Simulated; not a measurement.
Task: These are the eigenvalues of the occupied orbitals of an atom or ion with whole-number occupations (eV). All-electron calculation, Dirac Kohn-Sham, BLYP, spin-unpolarised, spherical densities, finite nucleus; Fermi nuclear charge, rms radius of each element as measured or else 0.836 A^(1/3) + 0.57 fm. Program: a radial shooting solver on a logarithmic mesh with Libxc functionals.

| orbital | eigenvalue |
|---|---|
| 1s1/2 | -98909.78 |
| 2s1/2 | -18435.81 |
| 2p1/2 | -17770.42 |
| 2p3/2 | -15017.86 |
| 3s1/2 | -4914.885 |
| 3p1/2 | -4610.796 |
| 3p3/2 | -3987.060 |
| 3d3/2 | -3490.162 |
| 3d5/2 | -3359.318 |
| 4s1/2 | -1559.374 |
| 4p1/2 | -1424.540 |
| 4p3/2 | -1265.751 |
| 4d3/2 | -1046.366 |
| 4d5/2 | -1016.419 |
| 4f5/2 | -729.3626 |
| 4f7/2 | -721.8925 |
| 5s1/2 | -672.1494 |
| 5p1/2 | -618.2730 |

Which element is it, and in what charge state? The configuration may be excited. Open shells, if any, fill j = l - 1/2 first.

Result: Z = 86, radon, charge +22: Rn22+ in [Kr] 4d10 4f14 5s2 5p2. The list shows which subshells hold electrons but not how many an open one holds; the 1s level, -3634.9 hartree, gives Z - s = 85.3 by -(Z - s)^2/2, which with screening and relativity narrows Z to a few neighbours, and the depths of the outer levels then fix element, charge and occupations together.

Timing: the run behind this needed 0.13 s of wall time on one thread (processor not recorded).
